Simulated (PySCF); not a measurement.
Be(Br)(iPr) (C₃H₇BeBr), SMILES C[CH](C)[Be][Br].

Geometry: ωB97X-D3(BJ)/def2-SVP. The structure was generated by enumeration; whether it is a known compound was not checked. The values are those of a single conformer.

Two levels are set side by side: TDA-PBE/def2-SVPD (PySCF) and TDA-LC-ωPBE/def2-SVPD (PySCF). Vertical, same geometry. The lowest singlet is HOMO→LUMO 98 % with PBE and HOMO→LUMO 39 %, HOMO→LUMO+2 22 %, HOMO→LUMO+4 20 %, HOMO→LUMO+3 11 % with the other functional; states are paired by order. Differences are taken from unrounded values.

| quantity | TDA-PBE |
|---|---|
| lowest singlet excitation (eV) | 5.52 |
| lowest triplet excitation (TDA) (eV) | 4.94 |
| first bright state (f over 0.05) (eV) | 6.89 |
| its oscillator strength | 0.06 |

Task: These are the TDA-PBE values. What does TDA-LC-ωPBE give? (An estimate is asked for; the answer gives what the named calculation found.)

Result: 
```
quantity                               TDA-LC-ωPBE  TDA-PBE minus TDA-LC-ωPBE
-------------------------------------  -----------  -------------------------
lowest singlet excitation (eV)                6.71                      -1.19
lowest triplet excitation (TDA) (eV)          5.95                      -1.01
first bright state (f over 0.05) (eV)         8.09                      -1.20
its oscillator strength                       0.11                      -0.05
```

Functionals without exact exchange tend to place singlet excitations lower, as here. Differences between two approximate levels are no errors against the true value.

Rough cost on one machine, each run with all the roots and properties that it gave: TDA-LC-ωPBE against TDA-PBE about 3 times.
